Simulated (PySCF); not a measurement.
Species: C4H5BCl2.
SMILES: `CCC#CB(Cl)Cl`

Level: B3LYP/def2-SVPD in PySCF, non-relativistic, on one gas-phase PBE0-D3(BJ)/def2-SVP geometry that isn't relaxed in the solvent. The solvent is an IEF-PCM continuum (Bondi radii, 1.10 Å for H, scaled by 1.2), and excitations are vertical TDDFT with non-equilibrium linear response and a frozen core. Specific hydrogen bonds and non-electrostatic terms are outside this model.

Gas-phase singlets (H = HOMO, L = LUMO):

```tsv
state	E (eV)	λ (nm)	f	leading configurations
S1	4.224	294	0.000	H→L 99%
S2	5.162	240	0.175	H-1→L 85%, H→L+1 8%
S3	5.404	229	0.000	H-2→L 99%
S4	5.765	215	0.000	H-4→L 100%
S5	6.258	198	0.099	H-3→L 96%
```

**Question.** What are the lowest 5 singlets in tetrahydrofuran (ε = 7.426)?

**Answer.** 
```tsv
state	E (eV)	λ (nm)	f	leading configurations	change by rank (eV)
S1	4.186	296	0.000	H→L 99%	-0.038
S2	5.054	245	0.249	H-1→L 88%	-0.108
S3	5.531	224	0.000	H-2→L 99%	+0.127
S4	5.884	211	0.000	H-4→L 100%	+0.119
S5	6.316	196	0.133	H-3→L 97%	+0.058
```

**Question.** The ground-state energy changes by -0.105 eV from gas to tetrahydrofuran. By how much does the total energy of gas-phase S1 change?

**Answer.** E(S1) = E(S0) + excitation energy, so it changes by -0.105 − 0.038 = -0.143 eV: it is lowered more than the ground state, which is what a red shift means. This is the vertical state, with the slow part of the continuum still set for S0.

**Question.** How do the frontier levels move from gas to tetrahydrofuran?

**Answer.** 
```tsv
orbital	gas (eV)	solvent (eV)	change (eV)
LUMO+2	0.09	0.04	-0.05
LUMO+1	-0.21	-0.10	+0.11
LUMO	-2.22	-2.26	-0.04
HOMO	-7.79	-7.79	0.00
HOMO-1	-8.07	-8.04	+0.03
HOMO-2	-8.84	-9.00	-0.16
HOMO-3	-9.14	-9.31	-0.17
```

The HOMO–LUMO gap goes from 5.57 to 5.53 eV. Rows go by rank; for LUMO+1 and LUMO+2 the atom shares or the degeneracy differ between the runs, so the row needn't follow one orbital.

Of two timed runs behind this (TDDFT B3LYP/def2-SVPD; inputs of 12 atoms), the shorter took 42 s of wall time and the longer 4.4 min, on one thread of Arm Neoverse N1. The hosts were shared with other jobs.
